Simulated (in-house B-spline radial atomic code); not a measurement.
## Removing one electron from No XLIII (No42+)

Closed shell [Kr] 4d10 4f14. Computed with an all-electron radial atomic-structure program (B-spline basis): Koopmans values of Dirac-Hartree-Fock plus a diagonal self-energy, in second order or with its direct term screened (direct RPA, with the hole-particle interaction, or full time-dependent Hartree-Fock), linearised in energy; no-pair Dirac-Coulomb Hamiltonian, finite nucleus. Shifts add to the Koopmans value (the ΔSCF shift is orbital relaxation alone); the final value takes TDHF screening with Breit and QED.

Command:
```bash
python run_mb.py task.json out
```
Settings (nuclear radius in fm, box in bohr, cutoff in hartree):
```
basis_form          2
Z                   102
core_configuration  [Kr] 4d10 4f14
rms_radius          5.89892
mass_number         259
speed_of_light      137.036
box_radius          2.852
lmax                7
intervals           56
virtual_cutoff      41616.0
```

Run time, properties included: 2.9 min on 1 thread of Arm Neoverse N1 (shared host).

Energies in eV:

```json
{"subshell": "4f7/2", "Koopmans": "2084.95", "ΔSCF shift": "-4.152", "second order": "?", "direct RPA": "?", "hole-particle": "?", "TDHF": "?", "Breit + QED": "?", "final": "?"}
{"subshell": "4f5/2", "Koopmans": "2107.70", "ΔSCF shift": "-4.400", "second order": "-3.344", "direct RPA": "-1.837", "hole-particle": "-2.145", "TDHF": "-2.193", "Breit + QED": "-1.001", "final": "2104.50"}
```

(1) What does the self-energy do to 4f7/2?

## Answers

(1) It shifts the removal energy by -3.068 eV in second order, -1.664 with direct RPA, -1.957 with the hole-particle term and -2.001 with TDHF screening (quasi-particle weight 0.995); Breit and QED add -0.517 eV. The final value is 2082.43 eV, against 1920 ± 100 eV (NIST, tabulated theory).
